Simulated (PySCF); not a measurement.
C5H6F2O.
Atom-mapped SMILES: `[F:1][CH:2]([F:3])/[CH:4]=[CH:5]/[C@@H:6]1[CH2:7][O:8]1` (hydrogens: H9 on C2; H10 on C4; H11 on C5; H12 on C6; H13, H14 on C7)

The same species was optimised twice, with GFN2-xTB and with PBE0-D3(BJ)/def2-SVP (PySCF), and the same property calculations (PySCF, gas phase) were run on both structures.

| coordinate | GFN2-xTB | PBE0-D3(BJ)/def2-SVP | change |
| --- | --- | --- | --- |
| C7–O8 (Å) | 1.393 | 1.407 | +0.014 |
| C6–O8 (Å) | 1.398 | 1.407 | +0.009 |
| C4=C5 (Å) | 1.325 | 1.333 | +0.008 |
| C2–C4 (Å) | 1.496 | 1.491 | -0.005 |
| C2–F3 (Å) | 1.361 | 1.357 | -0.004 |
| F1–C2 (Å) | 1.354 | 1.352 | -0.002 |
| C6–C7 (Å) | 1.473 | 1.472 | -0.001 |
| C5–C6 (Å) | 1.479 | 1.479 | 0.000 |
| F1–C2–F3 (°) | 106.1 | 107.9 | +1.8 |
| C5–C6–O8 (°) | 118.6 | 117.2 | -1.4 |
| F1–C2–C4 (°) | 112.4 | 111.5 | -0.9 |
| C5–C6–C7 (°) | 120.6 | 121.4 | +0.8 |
| F3–C2–C4 (°) | 110.6 | 109.9 | -0.7 |
| C6–O8–C7 (°) | 63.7 | 63.1 | -0.6 |
| C2–C4–C5 (°) | 124.1 | 123.5 | -0.6 |
| C7–C6–O8 (°) | 58.0 | 58.5 | +0.5 |
| F1–C2–C4–C5 (°) | 3 | 5 | +2 |
| C4–C5–C6–C7 (°) | 61 | 69 | +8 |

Rotational constants: A = 5238, B = 950.7, C = 876.7 MHz (GFN2-xTB) against A = 5156, B = 957.6, C = 881.7 MHz (PBE0-D3(BJ)/def2-SVP). Point groups within 0.08 Å: C1 and C1.

On the GFN2-xTB structure: lowest singlet, TDDFT (eV) 6.64 [wB97X-D/def2-SVPD]; lowest triplet, Tamm–Dancoff (eV) 4.31 [wB97X-D/def2-SVPD]; isotropic polarisability (au) 64.0 [wB97X-D/def2-SVPD]; HOMO (eV) -9.70 [wB97X-D/def2-SVPD]; LUMO (eV) 1.08 [wB97X-D/def2-SVPD]; dipole (D) 1.83 [wB97X-D/def2-SVPD]; HOMO (eV) -7.78 [PBE0/pcSseg-1]; LUMO (eV) -0.62 [PBE0/pcSseg-1]; dipole (D) 1.79 [PBE0/pcSseg-1]; GIAO shielding of F1 (ppm) 326.3 [PBE0/pcSseg-1]; GIAO shielding of C2 (ppm) 67.4 [PBE0/pcSseg-1]; GIAO shielding of F3 (ppm) 302.8 [PBE0/pcSseg-1]; GIAO shielding of C4 (ppm) 57.2 [PBE0/pcSseg-1]; GIAO shielding of C5 (ppm) 44.4 [PBE0/pcSseg-1]; GIAO shielding of C6 (ppm) 139.2 [PBE0/pcSseg-1]; GIAO shielding of C7 (ppm) 133.6 [PBE0/pcSseg-1]; GIAO shielding of O8 (ppm) 312.1 [PBE0/pcSseg-1].

**Question.** What do these properties become on the PBE0-D3(BJ)/def2-SVP structure?

**Answer.** 
```json
{"property": "lowest singlet, TDDFT (eV)", "level": "wB97X-D/def2-SVPD", "on GFN2-xTB": "6.64", "on PBE0-D3(BJ)/def2-SVP": "6.74", "change": "+0.10"}
{"property": "lowest triplet, Tamm–Dancoff (eV)", "level": "wB97X-D/def2-SVPD", "on GFN2-xTB": "4.31", "on PBE0-D3(BJ)/def2-SVP": "4.31", "change": "0.00"}
{"property": "isotropic polarisability (au)", "level": "wB97X-D/def2-SVPD", "on GFN2-xTB": "64.0", "on PBE0-D3(BJ)/def2-SVP": "64.6", "change": "+0.6"}
{"property": "HOMO (eV)", "level": "wB97X-D/def2-SVPD", "on GFN2-xTB": "-9.70", "on PBE0-D3(BJ)/def2-SVP": "-9.71", "change": "-0.01"}
{"property": "LUMO (eV)", "level": "wB97X-D/def2-SVPD", "on GFN2-xTB": "1.08", "on PBE0-D3(BJ)/def2-SVP": "1.13", "change": "+0.05"}
{"property": "dipole (D)", "level": "wB97X-D/def2-SVPD", "on GFN2-xTB": "1.83", "on PBE0-D3(BJ)/def2-SVP": "1.96", "change": "+0.13"}
{"property": "energy, GFN2-xTB geometry as zero (kcal/mol)", "level": "wB97X-D/def2-SVPD", "on GFN2-xTB": "0.0", "on PBE0-D3(BJ)/def2-SVP": "-0.7", "change": "-0.7"}
{"property": "HOMO (eV)", "level": "PBE0/pcSseg-1", "on GFN2-xTB": "-7.78", "on PBE0-D3(BJ)/def2-SVP": "-7.80", "change": "-0.02"}
{"property": "LUMO (eV)", "level": "PBE0/pcSseg-1", "on GFN2-xTB": "-0.62", "on PBE0-D3(BJ)/def2-SVP": "-0.57", "change": "+0.05"}
{"property": "dipole (D)", "level": "PBE0/pcSseg-1", "on GFN2-xTB": "1.79", "on PBE0-D3(BJ)/def2-SVP": "1.92", "change": "+0.13"}
{"property": "energy, GFN2-xTB geometry as zero (kcal/mol)", "level": "PBE0/pcSseg-1", "on GFN2-xTB": "0.0", "on PBE0-D3(BJ)/def2-SVP": "-0.7", "change": "-0.7"}
{"property": "GIAO shielding of F1 (ppm)", "level": "PBE0/pcSseg-1", "on GFN2-xTB": "326.3", "on PBE0-D3(BJ)/def2-SVP": "326.9", "change": "+0.6"}
{"property": "GIAO shielding of C2 (ppm)", "level": "PBE0/pcSseg-1", "on GFN2-xTB": "67.4", "on PBE0-D3(BJ)/def2-SVP": "68.5", "change": "+1.1"}
{"property": "GIAO shielding of F3 (ppm)", "level": "PBE0/pcSseg-1", "on GFN2-xTB": "302.8", "on PBE0-D3(BJ)/def2-SVP": "305.9", "change": "+3.1"}
{"property": "GIAO shielding of C4 (ppm)", "level": "PBE0/pcSseg-1", "on GFN2-xTB": "57.2", "on PBE0-D3(BJ)/def2-SVP": "53.4", "change": "-3.8"}
{"property": "GIAO shielding of C5 (ppm)", "level": "PBE0/pcSseg-1", "on GFN2-xTB": "44.4", "on PBE0-D3(BJ)/def2-SVP": "42.9", "change": "-1.5"}
{"property": "GIAO shielding of C6 (ppm)", "level": "PBE0/pcSseg-1", "on GFN2-xTB": "139.2", "on PBE0-D3(BJ)/def2-SVP": "136.1", "change": "-3.1"}
{"property": "GIAO shielding of C7 (ppm)", "level": "PBE0/pcSseg-1", "on GFN2-xTB": "133.6", "on PBE0-D3(BJ)/def2-SVP": "132.3", "change": "-1.3"}
{"property": "GIAO shielding of O8 (ppm)", "level": "PBE0/pcSseg-1", "on GFN2-xTB": "312.1", "on PBE0-D3(BJ)/def2-SVP": "314.2", "change": "+2.1"}
```

The heavy atoms differ by 0.076 Å rms after alignment. Among bonds between heavy atoms C7–O8 changes most (+0.014 Å). Changes are differences of the printed values. Neither structure is proved a minimum here.

The values belong to the conformer `[F:1][CH:2]([F:3])/[CH:4]=[CH:5]/[C@@H:6]1[CH2:7][O:8]1`: F1–C2–C4–C5 5°, C4–C5–C6–C7 69°.

The pairwise dispersion term of wB97X-D wasn't added to the energies; at a given geometry it leaves orbitals and properties as they are.

Wall times with 14 atoms in the input: PBE0/pcSseg-1 NMR shielding (2 runs), 16 to 20 s each; PBE0-D3(BJ)/def2-SVP geometry optimisation, 59 s; TDDFT wB97X-D/def2-SVPD (2 runs), 62 s to 2.4 min each. They ran on one thread (processor not recorded). This isn't a like-for-like benchmark.
